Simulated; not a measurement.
Input:

Input:
```yaml
crystal:
  periodic: [false, false, false]
  atoms:
    - {symbol: Sr, position_ang: [-0.00000000, -0.00000000, -0.76713990]}
    - {symbol: Cl, position_ang: [0.00000000, 0.00000000, 1.71478330]}
basis:
  gaussian:
    orbitals: def2-SVPD
magnetization: {spin_polarized: true, initial_magnetization: 1}
correlation: {method: ccsd_t, electrons: outside_noble_gas}
```

Predict the final energy.

-489.96878 Eh (CCSD(T)/def2-SVPD). The basis has 53 functions.

This state (charge 0, doublet) is run at the relaxed geometry of the species with charge 1 and multiplicity 1.
